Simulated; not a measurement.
Isolated molecules relaxed with PBE0-D4/def2-TZVP; ΔE leaves out vibrations. CCSD(T)/CBS is the MP2 limit (def2-TZVPP, def2-QZVPP) plus CCSD(T) − MP2 in def2-TZVPP, frozen cores. DFT in def2-TZVPP. B3LYP here is the variant with VWN-RPA as its local correlation; programs differ in this. For Br outer-core shells are correlated without core-valence functions, which leaves a few kJ/mol of doubt a bond. Scalar relativity is left out up to krypton. Each species was taken in one conformer, which may not be the lowest.

Reaction (substitution at a C–Zn bond): `[CH3][Zn][Br]` + `[SiH3]SS` → `CSS[SiH3]` + `[ZnH][Br]`

**Question.** Is it downhill or uphill in electronic energy at CCSD(T)/CBS, and by how much? (Estimate.)

**Answer.** The program gave: Uphill: ΔE = +29.4 kJ/mol.

**Question.** What do these levels give: PBE0-D4, ωB97X-V, ωB97M-V, PBE-QIDH, PBE, PBE0, B3LYP, CAM-B3LYP, CCSD/def2-TZVPP, HF/def2-QZVPP, SCS-MP2/def2-QZVPP, CCSD/CBS(def2)? (Best estimate.)

**Answer.** Computed: PBE0-D4 22.9, ωB97X-V 23.3, ωB97M-V 24.9, PBE-QIDH 26.4, PBE 27.1, PBE0 26.5, B3LYP 29.8, CAM-B3LYP 28.5, CCSD/def2-TZVPP 29.3, HF/def2-QZVPP 22.6, SCS-MP2/def2-QZVPP 28.9, CCSD/CBS(def2) 30.3 kJ/mol.

Largest T1 diagnostic among the species: 0.012.

From BLYP to BHLYP (50 % exact exchange), in def2-TZVPP and without D4, ΔE moves by −3.9 kJ/mol. The D4 term adds −6.6 kJ/mol with B3LYP and −3.6 kJ/mol with PBE0; it sums over pairs of atoms, weighted by their polarisabilities, and B3LYP, whose exchange is more repulsive, gets the larger term.

Wall times of runs on species here (3 to 10 atoms): PBE0-D4/def2-TZVPP single point (4 runs), 1.9 to 4.7 s each on 2 to 4 threads; B97M-V/def2-TZVPP single point (4 runs), 4.7 to 11 s each on 2 to 4 threads; MP2/def2-QZVPP single point (2 runs), 14 to 28 s each on 2 threads; PBE0-D4/def2-TZVP vibrational analysis (3 runs), 59 s to 3 min each on 2 to 4 threads. The processor was Arm Neoverse V1 (where recorded). Some hosts were shared, so the times are rough. The program was a development build.
